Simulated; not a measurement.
Values are calculated unless marked as measured or tabulated.
Valence configurations of Pu IV (all share [Rn]). Level of theory: Dirac Kohn-Sham, PBE, spin-unpolarised, spherical densities, point nucleus; open shells fill j = l - 1/2 first (a radial shooting solver on a logarithmic mesh with Libxc functionals). Energies are relative to 5f5; eigenvalues in eV.

[
 {"valence": "5f5", "E (eV)": "0.000", "e(5f5/2)": "-28.455", "e(6d3/2)": "-", "e(7p1/2)": "-", "e(7s1/2)": "-"},
 {"valence": "5f4 7s1", "E (eV)": "7.859", "e(5f5/2)": "-34.304", "e(6d3/2)": "-", "e(7p1/2)": "-", "e(7s1/2)": "-24.404"},
 {"valence": "5f3 6d1 7s1", "E (eV)": "17.413", "e(5f5/2)": "-38.387", "e(6d3/2)": "-27.523", "e(7p1/2)": "-", "e(7s1/2)": "-25.206"},
 {"valence": "5f3 7s2", "E (eV)": "19.930", "e(5f5/2)": "-40.552", "e(6d3/2)": "-", "e(7p1/2)": "-", "e(7s1/2)": "-26.245"},
 {"valence": "5f4 6d1", "E (eV)": "6.425", "e(5f5/2)": "-32.262", "e(6d3/2)": "-24.644", "e(7p1/2)": "-", "e(7s1/2)": "-"},
 {"valence": "5f4 7p1", "E (eV)": "12.884", "e(5f5/2)": "-35.156", "e(6d3/2)": "-", "e(7p1/2)": "-19.867", "e(7s1/2)": "-"},
 {"valence": "5f4.5 7p0.5", "E (eV)": "5.850", "e(5f5/2)": "-31.753", "e(6d3/2)": "-", "e(7p1/2)": "-18.894", "e(7s1/2)": "-"},
 {"valence": "5f3 6d1.5 7s0.5", "E (eV)": "16.306", "e(5f5/2)": "-37.316", "e(6d3/2)": "-26.803", "e(7p1/2)": "-", "e(7s1/2)": "-24.694"},
 {"valence": "5f3.5 6d0.5 7s1", "E (eV)": "12.312", "e(5f5/2)": "-36.326", "e(6d3/2)": "-26.779", "e(7p1/2)": "-", "e(7s1/2)": "-24.813"}
]

NIST lists [Rn] 5f5 as the ground configuration; this level of theory agrees among the configurations tried. The energies are those of spherical spin-averaged densities, not of single terms.

Run times: 9 timed runs behind this took 0.23 to 0.25 s of wall time each (median 0.25 s), on one thread (processor not recorded).
